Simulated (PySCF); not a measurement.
Magnetic shielding above rings: a mixed set.

Probes without a nucleus sit at each ring's centroid and 1 Å off its mean plane on both sides; NICS is minus the shielding there, NICSzz its component along the normal. Level: GIAO PBE0/pcSseg-1 (PySCF, non-relativistic, gas phase) on the GFN2-xTB geometries, one conformer each. Atom numbers follow the mapped SMILES.

Problem. Order these rings by mean NICS(1)zz, lowest (most negative) first (ppm).
A. ring C2–O3–C4–C9–C10 in `[O:1]=[C:2]1[O:3][C@@H:4]([C:5]([F:6])([F:7])[F:8])[CH:9]=[C:10]1[F:11]`
B. ring C5–C6–C7–C9–C10–P11 in `[CH3:1][O:2][C:3](=[O:4])[c:5]1[cH:6][c:7]([Cl:8])[cH:9][cH:10][p:11]1`
C. ring N2–C3–C4–C5–N6 in `[SiH3:1][N:2]1[CH2:3][CH2:4][CH2:5][NH:6]1`
D. ring C2–C3–N4–Si5–C6 in `[NH2:1][C@H:2]1[CH2:3][NH:4][SiH2:5][CH2:6]1`
E. ring C6–C7–C8–C9–C10 in `[F:1][C:2]([F:3])=[C:4]([F:5])[c:6]1[cH:7][cH:8][cH-:9][cH:10]1` (charge -1)
F. ring C4–C5–C6–C8–C9 in `[F:1][CH:2]([F:3])[C:4]1=[CH:5][C:6](=[S:7])[CH2:8][CH2:9]1`
G. ring Si3–C5–C6–C7–C8 in `[SiH3:1][CH2:2][Si:3]1([Cl:4])[CH:5]=[CH:6][CH:7]=[CH:8]1`

Solution. E (-28.3), B (-24.3), C (-9.0), A (-6.6), F (-3.1), D (-1.9), G (5.8).

```csv
SMILES,ring,NICS(0),NICS(1),NICS(1)zz,HOMA,rms pucker (Å),ring atoms with four or more neighbours
FC(F)=C(F)c1cc[cH-]c1,5-membered carbocycle; formal bonds all aromatic,-12.3,-10.9,-28.3,0.86,0.00,0
COC(=O)c1cc(Cl)ccp1,6-membered ring with P; formal bonds all aromatic,-7.8,-10.3,-24.3,0.91,0.00,0
[SiH3]N1CCCN1,5-membered ring with 2 N; formal bonds all single,-7.2,-4.5,-9.0,–,0.16,3
O=C1O[C@@H](C(F)(F)F)C=C1F,"5-membered ring with O; formal bonds 1 double, 4 single",-6.8,-4.5,-6.6,–,0.01,1
FC(F)C1=CC(=S)CC1,"5-membered carbocycle; formal bonds 1 double, 4 single",4.2,-2.6,-3.1,–,0.00,2
N[C@H]1CN[SiH2]C1,5-membered ring with N and Si; formal bonds all single,-6.3,-3.1,-1.9,–,0.17,4
[SiH3]C[Si]1(Cl)C=CC=C1,"5-membered ring with Si; formal bonds 2 double, 3 single",2.9,-0.4,5.8,–,0.01,1
```

NICS(0) gives another order. The isotropic NICS(1) gives another order. HOMA uses Krygowski's 1993 parameters; it is left out where a ring has a four-coordinate atom, a triple bond, no multiple bond or a kind of bond without parameters. NICS(1) and NICS(1)zz are means over the two faces.

Cost: 7 timed runs behind this (PBE0/pcSseg-1 NMR shielding; inputs of 13 to 17 atoms) took 24 s to 2.1 min of wall time each (median 33 s), on one thread of various Arm Neoverse and Intel Xeon processors (where recorded). Some hosts were shared, so the times are rough.
